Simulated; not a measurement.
Born–Oppenheimer molecular dynamics of Cl₂F₂GaH₃ (8 atoms, charge 0, multiplicity 1). It starts at the highest image of a converged band. Of that band: The profile has 2 maxima (images 1, 5) with wells between them (image 4): this band takes more than one step, which may be the mechanism or a detour left from its start path. A vibrational analysis at the climbing image gives one clearly imaginary mode, 664i cm⁻¹: a first-order saddle point.

Computed with RKS PBE/def2-SVP.

* ensemble: NVE (velocity Verlet)
* time step: 0.5 fs
* steps asked: 200
* starting velocities drawn for: 100 K
* seed: 4283

First frame:

```xyz
8
Properties=species:S:1:pos:R:3
Ga -0.122 -0.900 0.385
H -1.123 0.508 0.393
Cl -1.154 -2.473 -0.651
Cl 0.798 -1.126 2.313
H 0.821 0.996 -0.863
F 1.189 -0.131 -0.809
H -0.586 1.219 -0.081
F 0.177 1.907 -0.688
```

**Question.** What does the run give?

**Answer.** All steps were run.

```json
{
 "steps done": "200",
 "time covered": "100 fs",
 "mean temperature over the second half": "153 K",
 "spread of the potential energy over the second half": "1.8 meV per atom",
 "mean potential energy of the second half above the start": "-5.1 meV per atom"
}
```

The conserved energy stayed within 0.027 meV per atom of its start (net change 0.0084 meV per atom), so the integration is sound. The kinetic energy rose, since the run started high on the potential surface and went downhill. It ends in pieces (Cl2GaH + FH + FH), so much of that is their flight and rotation, not heat. A run of 0.1 ps of so small a system gives no equilibrium averages. The orbitals stay closed-shell, which can raise the energy where a bond breaks towards radicals; this wasn't checked here.

**Question.** What happens to the structure?

**Answer.** Between its relaxed ends the band would form Ga1–F8, H2–H7, H5–F8 and break Ga1–H2, H5–F6, H7–F8. These pairs go: Ga1–F8 3.02 → 3.26 Å, H2–H7 1.01 → 1.46 Å, H5–F8 1.13 → 1.55 Å, Ga1–H2 1.73 → 1.61 Å, H5–F6 1.19 → 1.00 Å, H7–F8 1.19 → 0.97 Å. In the last frame they stand as before the step (other bonds may differ from the relaxed reactants and products). Also parted: Ga1–F6 1.93 → 2.26 Å. It ends as Cl2GaH + FH + FH. Pairs count as bonded within 1.25 times the sum of covalent radii (0.12 Å more for H–H). The details hang on the random start.

**Question.** How do temperature and energy run in time?

**Answer.** 
```csv
time (fs),T (K),potential energy less start (eV),conserved less start (meV/atom)
0,100,0.000,0.00
8,54,0.036,0.01
16,35,0.050,0.02
24,49,0.040,0.01
32,81,0.015,0.00
40,75,0.019,0.01
48,122,-0.017,0.00
56,148,-0.037,0.01
64,159,-0.046,0.01
72,184,-0.065,0.00
80,147,-0.036,0.02
88,152,-0.041,0.00
96,131,-0.024,0.02
```

Run time: 6.3 min on 2 threads of Intel(R) Xeon(R) Platinum 8375C CPU @ 2.90GHz (Ice Lake) (shared host), peak memory 0.18 GiB.
